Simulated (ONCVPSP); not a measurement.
# Configuration tests for Cm (Z = 96) (ONCV)

| Property | Result |
| --- | --- |
| Element | Cm (Z = 96) |
| Generator | ONCVPSP 4.0.1 |
| Type | optimised norm-conserving Vanderbilt (ONCV) |
| Functional | PBE |
| Relativity | non-relativistic |
| Frozen core | [Xe] 4f14 5d10 |
| Valence charge | 18 |
| Reference configuration | 5f7 6s2 6p6 6d1 7s2 |
| Partial waves | 6s+7s: rc 2.95 bohr, ncon 4, nbas 8, qcut 5.3 1/bohr, 2 projectors; 6p: rc 2.95 bohr, ncon 4, nbas 7, qcut 4 1/bohr, 3 projectors, debl 3.6 Ha; 6d: rc 3.15 bohr, ncon 4, nbas 9, qcut 6 1/bohr, 2 projectors, debl 3.1 Ha; 5f: rc 1.15 bohr, ncon 4, nbas 7, qcut 10 1/bohr, 1 projector |
| Local potential | polynomial inside 0.95 bohr (lpopt 4, dvloc0 0 Ha) |
| Core correction | none |

Energies are relative to the spin-unpolarised reference configuration 5f7 6s2 6p6 6d1 7s2; without spin polarisation the order of configurations can differ from experiment.

Q: Give the all-electron excitation energy and the error of the potential for: 5f7 6s2 6p6 6d1 7s1; 5f7 6s2 6p6 6d1 7s0; 5f7 6s2 6p6 6d0 7s0; 5f7 6s2 6p6 6d0 7s2 7p1.

A:

| valence configuration | charge | ΔE all-electron (eV) | error AE − PS (meV) |
| --- | --- | --- | --- |
| 5f7 6s2 6p6 6d1 7s1 | +1 | 5.812 | -0.2 |
| 5f7 6s2 6p6 6d1 7s0 | +2 | 16.473 | -0.7 |
| 5f7 6s2 6p6 6d0 7s0 | +3 | 36.173 | +4.7 |
| 5f7 6s2 6p6 6d0 7s2 7p1 | 0 | 2.892 | +8.2 |

Levels in the configuration 5f7 6s2 6p6 6d1 7s1:

```json
{"level": "5f", "all-electron (eV)": "-20.621", "pseudo (eV)": "-20.633"}
{"level": "6s", "all-electron (eV)": "-45.316", "pseudo (eV)": "-45.321"}
{"level": "6p", "all-electron (eV)": "-30.031", "pseudo (eV)": "-30.030"}
{"level": "6d", "all-electron (eV)": "-9.103", "pseudo (eV)": "-9.099"}
{"level": "7s", "all-electron (eV)": "-8.151", "pseudo (eV)": "-8.151"}
```

Note: ghosts flagged at negative energy: s at -254.0 eV; GHOST(+) flagged for p at 68.0 eV, d at 72.7 eV. A true bound ghost makes a file unfit for plane-wave use.

Cost: the ONCVPSP run behind this needed 14 s on one thread (processor not recorded).
